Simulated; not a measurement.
Values are calculated unless marked as measured or tabulated.
Mg4+, 8 electrons, occupied as [He] 2p4 3d2 (not the ground configuration).

Level of theory: scalar-relativistic Kohn-Sham, RPBE, spin-unpolarised, spherical densities, point nucleus (a radial shooting solver on a logarithmic mesh with Libxc functionals).

Energy parts (Ry):
part                      energy
total                 -363.85066
kinetic                364.53844
electron-nucleus      -812.83445
Hartree                109.28263
exchange-correlation   -24.83729

Orbitals (lengths in bohr, moments of r in powers of bohr; r(max) is where P^2 peaks):
| orbital | occ. | eigenvalue (Ry) | <r^4> | <r^2> | <r> | r(max) |
|---|---|---|---|---|---|---|
| 1s | 2 | -103.9105 | 0.001343 | 0.02279 | 0.1301 | 0.08488 |
| 2p | 4 | -11.98621 | 0.3070 | 0.3884 | 0.5619 | 0.4292 |
| 3d | 2 | -2.81332 | 21.94 | 3.567 | 1.747 | 1.464 |

The highest occupied level is 3d at -38.277 eV. Summed over all electrons, <r^2> = 8.733 bohr^2, which gives a Langevin (diamagnetic) susceptibility term of -6.92 x 10^-6 cm^3/mol. The density falls to 0.001 e/bohr^3 at r = 3.28 bohr.

Timing: the calculation behind this took 0.04 s of wall time on one thread (processor not recorded).
